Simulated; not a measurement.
Species: Pa. Configuration: [Rn] 5f2 6d1 7s2 (the NIST ground configuration). Method: scalar-relativistic Kohn-Sham, PBE, spin-polarised, spherical densities, finite nucleus; open shells are filled with parallel spins first (spin-orbit coupling, left out, can overturn this in heavy ions); Fermi nuclear charge, rms radius 5.6995 fm; computed with a radial shooting solver on a logarithmic mesh with Libxc functionals.

Unscreened Slater integrals over Kohn-Sham orbitals (eV). They are taken over the spin-up orbitals.

\begin{tabular}{lr}
integral & value \\ \hline
F0(6d,6d) & 7.6012 \\
F2(6d,6d) & 3.8726 \\
F4(6d,6d) & 2.5249 \\
F0(6d,5f) & 9.4470 \\
F2(6d,5f) & 3.2325 \\
F4(6d,5f) & 1.7781 \\
G1(6d,5f) & 2.3844 \\
G3(6d,5f) & 1.6366 \\
G5(6d,5f) & 1.1931 \\
F0(6d,7s) & 6.5757 \\
G2(6d,7s) & 2.6254 \\
F0(6d,6p) & 9.2708 \\
F2(6d,6p) & 4.0429 \\
G1(6d,6p) & 4.1483 \\
G3(6d,6p) & 2.5845 \\
F0(5f,5f) & 15.733 \\
F2(5f,5f) & 7.5557 \\
F4(5f,5f) & 4.8389 \\
F6(5f,5f) & 3.5181 \\
F0(5f,7s) & 7.5094 \\
G3(5f,7s) & 0.63136 \\
F0(5f,6p) & 14.015 \\
F2(5f,6p) & 6.5636 \\
G2(5f,6p) & 4.9519 \\
G4(5f,6p) & 3.5406 \\
F0(7s,7s) & 6.0095 \\
F0(7s,6p) & 7.4050 \\
G1(7s,6p) & 0.69701 \\
F0(6p,6p) & 13.158 \\
F2(6p,6p) & 7.1841 \\
\end{tabular}

Derived for the open shells (J is the average intra-shell exchange parameter used in DFT+U). 5f: F4/F2 = 0.640, F6/F2 = 0.466, J = (286 F2 + 195 F4 + 250 F6)/6435 = 0.6191 eV. 6d: Racah B = F2/49 - 5 F4/441 = 0.05041 eV, C = 35 F4/441 = 0.2004 eV, C/B = 3.98, F4/F2 = 0.652, J = (F2 + F4)/14 = 0.4570 eV.

The run behind this took 0.36 s of wall time on one thread (processor not recorded).
